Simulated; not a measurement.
Reactions of C3H5F3O (`COC(F)(F)CF`).

Program: an electronic-structure code. Geometries: PBE0-D4/def2-TZVP. ΔE: electronic, gas phase. CCSD(T)/CBS adds triple-zeta CCSD(T) − MP2 to the extrapolated MP2 energy (def2 sets, frozen cores). This one scheme is used for every species, atoms too. For atomizations the MP2-based limit and the directly extrapolated one differ by several kJ/mol either way, and by 10 to 25 for some Ge, Se and Sn compounds, so smaller differences from it don't rank the levels. Functionals use def2-TZVPP. Open shells (•) are unrestricted, without spin–orbit coupling. Spin–orbit coupling would lower the free atoms: a little for C, F, O. Each species was taken in one conformer, which may not be the lowest.

| reaction | ωB97X-V (kcal/mol) | MP2/CBS(def2) (kcal/mol) | B2PLYP (kcal/mol) | CCSD(T)/CBS(def2) (kcal/mol) |
| --- | --- | --- | --- | --- |
| `COC(F)(F)CF` + H₂ → `COC(C)(F)F` + H–F | -24.0 | -29.1 | -25.6 | -27.4 |
| `COC(F)(F)CF` → 3 C• + 3 F• + 5 H• + O• | 1143.1 | 1172.5 | 1126.0 | 1138.8 |
| `COC(F)(F)CF` + H–F → `FCC(F)(F)F` + CH₃OH | 4.6 | 7.5 | 4.3 | 6.6 |
| `COC(F)(F)CF` → `COC(F)F` + `[CH]F` | 93.8 | 98.0 | 90.9 | 92.0 |
| `COC(F)(F)CF` + `OC(F)F` → `FCOC(F)F` + `COC(F)F` | 9.3 | 10.5 | 8.6 | 10.1 |
| `COC(F)(F)CF` + `[OH][AlH][OH]` → `[OH][AlH][O]CF` + `COC(F)F` | 5.3 | 7.4 | 4.6 | 6.9 |
| `COC(F)(F)CF` + H₂ → `COC(F)F` + `CF` | -7.6 | -7.9 | -10.1 | -8.0 |
| `COC(F)(F)CF` + NH₃ → `COC(N)(F)F` + `CF` | 0.6 | 1.7 | 0.5 | 1.7 |
| `COC(F)(F)CF` → `F[C]F` + `COCF` | 67.5 | 70.7 | 64.1 | 66.3 |
| `COC(F)(F)CF` + H₂ → `FCC(F)F` + CH₃OH | -4.6 | -6.1 | -7.3 | -6.2 |

Largest T1 diagnostic: 0.018, for `[CH]F`.

Wall-clock times of runs on species here (2 to 12 atoms): PBE0-D4/def2-TZVPP single point (18 runs), 0.05 to 3.3 s each on 2 to 4 threads; PBE0-D4/def2-TZVP vibrational analysis (16 runs), 0.15 s to 2.4 min each on 2 to 4 threads, plus one NVIDIA H100 GPU for one of the runs. They ran on various AMD EPYC, Arm Neoverse and Intel Xeon processors (where recorded). Some hosts and some GPUs were shared, so the times are rough. The program was a development build.
